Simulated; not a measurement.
Reactions of H7NO2Si2 (`N[SiH](O)[SiH2]O`).

Program: an electronic-structure code. Geometries: PBE0-D4/def2-TZVP. ΔE: electronic, gas phase. CCSD(T)/CBS is the MP2 limit (def2-TZVPP, def2-QZVPP) plus CCSD(T) − MP2 in def2-TZVPP, frozen cores. This one scheme is used for every species, atoms too. For atomizations the MP2-based limit and the directly extrapolated one differ by several kJ/mol either way, and by 10 to 25 for some Ge, Se and Sn compounds, so smaller differences from it don't rank the levels. DFT in def2-TZVPP. No spin–orbit coupling; open shells (•) take unrestricted orbitals. Spin–orbit coupling would lower the free atoms: a little for O, Si. Elements past krypton have def2 core potentials. Bonds to Sn are less sure, by a few kJ/mol each and by 10 to 20 or more in all where they break to atoms, as the def2 sets lack core-valence functions. Each species was taken in one conformer, which may not be the lowest.

```tsv
reaction	CCSD(T)/CBS(def2) (kJ/mol)
`N[SiH](O)[SiH2]O` + H₂ → `N[SiH](O)[SiH3]` + H₂O	59
`N[SiH](O)[SiH2]O` + CH₄ → `C[SiH](N)[SiH2]O` + H₂O	111
`N[SiH](O)[SiH2]O` + H–F → `O[SiH2][SiH](O)F` + NH₃	-82
`N[SiH](O)[SiH2]O` → `N[SiH](O)O` + `[SiH2]`	?
`N[SiH](O)[SiH2]O` + CH₃OH → `CO[SiH](O)[SiH2]O` + NH₃	-39
`N[SiH](O)[SiH2]O` → 7 H• + N• + 2 O• + 2 Si•	4233
`N[SiH](O)[SiH2]O` + `N[SiH2][SiH2]F` → `N[SiH](N)O` + `O[SiH2][SiH2][SiH2]F`	-51
`N[SiH](O)[SiH2]O` + `FC[SiH2][SnH3]` → `O[SiH2][SiH2]CF` + `N[SiH](O)[SnH3]`	?
`N[SiH](O)[SiH2]O` + `N[SiH2][Si](N)(F)F` → `N[Si@H](O)[Si@H](N)O` + `N[Si](F)(F)[SiH3]`	?
`N[SiH](O)[SiH2]O` → `O[SiH](O)N[SiH3]`	-103
```

Q: Fill in the missing values. (An estimate is asked.)

A: Computed: `N[SiH](O)[SiH2]O` → `N[SiH](O)O` + `[SiH2]`: +189.8 kJ/mol; `N[SiH](O)[SiH2]O` + `FC[SiH2][SnH3]` → `O[SiH2][SiH2]CF` + `N[SiH](O)[SnH3]`: +11.2 kJ/mol; `N[SiH](O)[SiH2]O` + `N[SiH2][Si](N)(F)F` → `N[Si@H](O)[Si@H](N)O` + `N[Si](F)(F)[SiH3]`: -22.2 kJ/mol.

Largest T1 diagnostic: 0.014, for `[SiH2]`.

Wall times of runs on species here (2 to 14 atoms): PBE0-D4/def2-TZVPP single point (23 runs), 0.05 to 6 s each on 2 to 4 threads, plus one NVIDIA H100 GPU for 3 of the runs; PBE0-D4/def2-TZVP vibrational analysis (15 runs), 0.15 s to 2.8 min each on 2 to 4 threads. They ran on various AMD EPYC, Arm Neoverse and Intel Xeon processors (where recorded). Some hosts and some GPUs were shared, and the program was a development build.
